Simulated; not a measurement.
Db12+, 93 electrons, occupied as [Rn] 5f7. All-electron calculation, Dirac Kohn-Sham, PBEsol, spin-unpolarised, spherical densities, finite nucleus; open shells fill j = l - 1/2 first; Fermi nuclear charge, rms radius 5.96 fm (estimated from 0.836 A^(1/3) + 0.57 fm). Program: a radial shooting solver on a logarithmic mesh with Libxc functionals. Some entries of the table are withheld. Estimate them.

orbital  occ.  eigenvalue (hartree)  <1/r> (bohr^-1)  r(max) (bohr)
1s1/2       2             -5926.166            159.1       0.006221
2s1/2       2             -1174.625            41.66        0.03912
2p1/2       2             -1140.870            41.89        0.02654
2p3/2       4             -862.8078            26.61        0.03735
3s1/2       2             -315.1225            14.85         0.1116
3p1/2       2             -299.0323            14.81         0.1022
3p3/2       4             -232.8027            10.74         0.1233
3d3/2       4             -207.5446            10.65        0.09371
3d5/2       6             -195.3535            9.960        0.09905
4s1/2       2             -92.67040            6.361         0.2470
4p1/2       2             -85.00790            6.267         0.2416
4p3/2       4             -66.60463            4.876         0.2809
4d3/2       4             -54.58163            4.708         0.2670
4d5/2       6             -51.41761            4.463         0.2775
4f5/2       6             -35.60004            4.240         0.2291
4f7/2       8             -34.69423            4.149         0.2336
5s1/2       2             -28.62501            2.933         0.4963
5p1/2       2             -25.32396            2.829         0.5034
5p3/2       4             -20.22417            2.301         0.5780
5d3/2       4             -15.34538            2.107         0.6024
5d5/2       6             -14.57173            2.012         0.6241
6s1/2       2             -10.41582            1.378         0.9749
6p1/2       2              -9.18689            1.293          1.022
5f5/2       6                   (1)              (2)            (3)
5f7/2       1                   (4)              (5)            (6)
6p3/2       4              -7.89120            1.094          1.169
6d3/2       0              -6.19610           0.9555          1.310
6d5/2       0              -6.01499           0.9241          1.352
7s1/2       0              -5.23618           0.7447          1.820

Answer. 
(1) 5f5/2 eigenvalue (hartree): -8.85029
(2) 5f5/2 <1/r> (bohr^-1): 1.674
(3) 5f5/2 r(max) (bohr): 0.6831
(4) 5f7/2 eigenvalue (hartree): -8.68880
(5) 5f7/2 <1/r> (bohr^-1): 1.641
(6) 5f7/2 r(max) (bohr): 0.6946

Cost: the run behind this took 0.18 s of wall time on one thread (processor not recorded).
